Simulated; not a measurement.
Species: Ga+. Configuration: [Ar] 3d10 4s2 (the NIST ground configuration). Method: scalar-relativistic Kohn-Sham, AM05, spin-polarised, spherical densities, point nucleus; computed with a radial shooting solver on a logarithmic mesh with Libxc functionals.

Unscreened Slater integrals over Kohn-Sham orbitals (eV). They are taken over the spin-up orbitals.

integral     value
F0(4s,4s)   11.113
F0(4s,3d)   14.165
G2(4s,3d)   1.4772
F0(4s,3p)   14.395
G1(4s,3p)  0.81251
F0(4s,3s)   14.437
G0(4s,3s)  0.58894
F0(3d,3d)   31.471
F2(3d,3d)   14.440
F4(3d,3d)   8.9609
F0(3d,3p)   33.562
F2(3d,3p)   15.751
G1(3d,3p)   19.392
G3(3d,3p)   11.776
F0(3d,3s)   34.145
G2(3d,3s)   14.692
F0(3p,3p)   36.196
F2(3p,3p)   18.042
F0(3p,3s)   36.845
G1(3p,3s)   24.337
F0(3s,3s)   37.554

The calculation behind this took 0.2 s of wall time on one thread (processor not recorded).
